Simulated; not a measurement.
Reactions of CH$_{6}$AlBS (`[CH3][AlH][BH]S`).

Calculated with an electronic-structure code (gas phase, PBE0-D4/def2-TZVP geometries, no zero-point term in ΔE). CBS: MP2 limit from def2 TZ/QZ plus the TZ coupled-cluster correction, frozen cores. This one scheme is used for every species, atoms too. Functionals use def2-TZVPP. B3LYP here is the variant with VWN-RPA as its local correlation; programs differ in this. Open shells (•) are unrestricted, without spin–orbit coupling. Spin–orbit coupling would lower the free atoms: a little for Al, B, C, S. For Br, Se outer-core shells are correlated without core-valence functions, so the limit isn't a true one: a few kJ/mol of doubt a bond, and 10 to 20 or more in all where bonds break to atoms. Scalar relativity is left out up to krypton. Each species was taken in one conformer, which may not be the lowest.

```tsv
reaction	ωB97X-V (kJ/mol)	B3LYP-D4 (kJ/mol)	CCSD(T)/CBS(def2) (kJ/mol)
`[CH3][AlH][BH]S` + NH₃ → `[CH3][AlH][BH]N` + H₂S	-35	-34	-30
`[CH3][AlH][BH]S` + HBr → `[CH3][AlH][Br]` + `BS`	-198	-196	-199
`[CH3][AlH][BH]S` + `[SiH3][SiH3]` → `[SiH3][SiH2]BS` + `[CH3][AlH2]`	-17	-18	-17
`[CH3][AlH][BH]S` + `C[SeH]` → `C[Se][AlH][BH]S` + CH₄	-132	-138	-140
`[CH3][AlH][BH]S` + HCl → `SBCl` + `[CH3][AlH2]`	-105	-104	-101
`[CH3][AlH][BH]S` + CH₃NH₂ → `CNBS` + `[CH3][AlH2]`	-145	-146	-141
`[CH3][AlH][BH]S` → Al• + B• + C• + 6 H• + S•	3266	3252	3244
`[CH3][AlH][BH]S` + `CO[SiH2]SC` → `CO[SiH2][AlH][CH3]` + `CSBS`	-22	-24	-20
`[CH3][AlH][BH]S` + H₂O → `[CH3][AlH][BH]O` + H₂S	-25	-23	-17
`[CH3][AlH][BH]S` + `CCC=O` → `[CH3][AlH][CH]=O` + `CCBS`	-8	-11	-10
```

Largest T1 diagnostic: 0.018, for Al•.

Wall times of runs on species here (2 to 14 atoms): PBE0-D4/def2-TZVPP single point (25 runs), 0.2 to 12 s each on 2 to 4 threads, plus one NVIDIA H100 GPU for one of the runs; PBE0-D4/def2-TZVP vibrational analysis (22 runs), 0.8 s to 4.4 min each on 2 to 4 threads, plus one NVIDIA H100 GPU for one of the runs. They ran on various AMD EPYC, Arm Neoverse and Intel Xeon processors (where recorded). Some hosts and some GPUs were shared, and the program was a development build.
